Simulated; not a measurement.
The numbers below are computed, except where a source is named.
Coulomb parameter of the 4d shell of the technetium ion Tc3+ in the model configuration [Kr] 4d3 5s1, as a second difference U = [E(n + 0.5) + E(n - 0.5) - 2 E(n)] / (0.5)^2 with all orbitals relaxed. "Bare": the charge of the atom changes with n. "Screened": the 5s shell takes up the change at fixed total charge, which measures U(4d,4d) + U(5s,5s) - 2 U(4d,5s). Code: a radial shooting solver on a logarithmic mesh with Libxc functionals. Model: scalar-relativistic Kohn-Sham, BLYP, spin-unpolarised, spherical densities, point nucleus. Estimate both.

Answer. U(bare) = 13.693 eV, U(screened by 5s) = 1.932 eV, against the Slater integral F0(4d,4d) = 16.658 eV with frozen orbitals.

Cost: 5 timed runs behind this took 0.08 to 0.11 s of wall time each (median 0.1 s), on one thread (processor not recorded).
